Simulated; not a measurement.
Results of a calculation; reference values are marked as such.
Correlation energies from several functionals, in hartree. Species: Rf3+ [Rn] 5f14 7s1; Cr [Ar] 3d5 4s1; Pb4+ [Xe] 4f14 5d10; Sr5+ [Ar] 3d10 4s2 4p3; Ir54+ [Ar] 3d5. Code: a radial shooting solver on a logarithmic mesh with Libxc functionals. Model: non-relativistic Kohn-Sham, PBE, spin-polarised, spherical densities, point nucleus. Every spin shell is full or empty, so the densities are truly spherical. Functionals are evaluated on that one density, not self-consistently.

| functional | Rf3+ | Cr | Pb4+ | Sr5+ | Ir54+ |
|---|---|---|---|---|---|
| PW92 | -11.073 | -1.9372 | -8.3682 | -3.1729 | -2.9470 |
| VWN5 | -11.116 | -1.9469 | -8.4024 | -3.1879 | -2.9560 |
| PZ | -11.088 | -1.9270 | -8.3754 | -3.1671 | -2.9399 |
| Chachiyo | -10.965 | -1.9004 | -8.2801 | -3.1277 | -2.9120 |
| PBE | -6.6661 | -0.98345 | -4.9276 | -1.6623 | -1.2271 |
| PBEsol | -7.4154 | -1.1357 | -5.5060 | -1.9045 | -1.4321 |
| PW91 | -7.1318 | -1.0736 | -5.2879 | -1.8157 | -1.4370 |
| SCAN | -6.7328 | -0.99195 | -4.9286 | -1.6662 | -1.2306 |
| B95 | -8.3685 | -1.1539 | -6.1382 | -2.0456 | -1.8643 |

Run times: 5 timed runs behind this needed 0.11 to 0.33 s of wall time each (median 0.16 s), on one thread (processor not recorded).
